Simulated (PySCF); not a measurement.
Constitutional and geometric isomers with formula C3H8Si. Gas-phase values, no solvent. One relaxed conformer stands for each flexible species; it need not be the lowest. Strings in code marks are SMILES.

All values below come from ωB97X-D3(BJ)/def2-TZVP // PBE0-D3(BJ)/def2-TZVP (PySCF 2.14.0). All candidates: neutral, multiplicity 1. Delta-SCF ions had no search for a lower state. Excitations are Tamm–Dancoff values on a coarser integration grid. The basis has no diffuse functions, so Rydberg states are missing or too high.

```
Property                                       Value
-------------------------------------------  -------
brightest of the four lowest singlets (TDA)  7.18 eV
T1 excitation (TDA)                          4.27 eV
vertical ionisation energy (Delta-SCF)       9.72 eV
```

Problem. Identify which member has these values.
A) `C/C=C\[SiH3]`
B) `C/C=C/[SiH3]`
C) `C[SiH]1CC1`
D) `C1C[SiH2]C1`

Solution. A, `C/C=C\[SiH3]`. The others give `C[SiH]1CC1`: 7.13 eV, 5.73 eV, 8.88 eV; `C/C=C/[SiH3]`: 7.51 eV, 4.41 eV, 9.73 eV; `C1C[SiH2]C1`: 8.07 eV, 6.96 eV, 10.13 eV
